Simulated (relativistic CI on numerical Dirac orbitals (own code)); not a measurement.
Lr⁴⁺ (5f13) in a crystal field

Calculated by Dirac-Coulomb-Breit CI, orbitals from a KLI potential per configuration, QED by a radiative potential, valence Slater integrals scaled by 0.85, one configuration in a parametric crystal field (own radial code).

Field parameters in Wybourne normalisation; cubic f-shell fields have B⁴₄ = √(5/14) B⁴₀ and B⁶₄ = −√(7/2) B⁶₀. The field is a parameter set, without covalency.

S is read from ⟨S²⟩ = S(S + 1).

Levels (cm⁻¹, degeneracy): 0 (2), 2374 (4), 2839 (2), 21479 (2), 23294 (4).

Which field gives this pattern?
A. Oh, B40 = 4220, B60 = 1900 cm⁻¹
B. Oh, B40 = -5610, B60 = 1730 cm⁻¹
C. Oh, B40 = -6820, B60 = 1440 cm⁻¹

C. Oh, B40 = -6820, B60 = 1440 cm⁻¹, ground level with S = 0.50.
